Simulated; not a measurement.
Calculated with an electronic-structure code (gas phase, PBE0-D4/def2-TZVP geometries, no zero-point term in ΔE). CCSD(T)/CBS adds triple-zeta CCSD(T) − MP2 to the extrapolated MP2 energy (def2 sets, frozen cores). This one scheme is used for every species. Functionals use def2-TZVPP. One conformer a species, not always the lowest.

Consider the cleavage of the Al–Si bond: `CC[SiH](F)[AlH2]` + CH₃OH → `C[O][AlH2]` + `CC[SiH2]F`.

| level | ΔE (eV) |
| --- | --- |
| PBE-D4 | -1.37 |
| B2PLYP | -1.68 |
| PBE0 | -1.43 |
| CCSD/def2-TZVPP | -1.62 |

Problem. What does CCSD(T)/CBS give? (Estimate.)

Solution. Computed: -1.58 eV. The listed levels differ from it by 0.21, -0.10, 0.15, -0.04 eV.

Largest T1 diagnostic among the species: 0.012.

From PBE to PBE0 (25 % exact exchange), in def2-TZVPP and without D4, ΔE moves by −0.04 eV.

CCSD(T)/CBS has its own doubt, a few kJ/mol and more with outer-core shells, so smaller differences from it don't rank the levels.

Wall-clock times of runs on species here: PBE0-D4/def2-TZVP vibrational analysis (3 runs), 27 s to 1.7 min each. They ran on 2 to 4 threads of AMD EPYC 7R13 or Arm Neoverse V2 (where recorded), plus one NVIDIA H100 GPU for one of the runs. Some shared hosts and GPUs; development build.
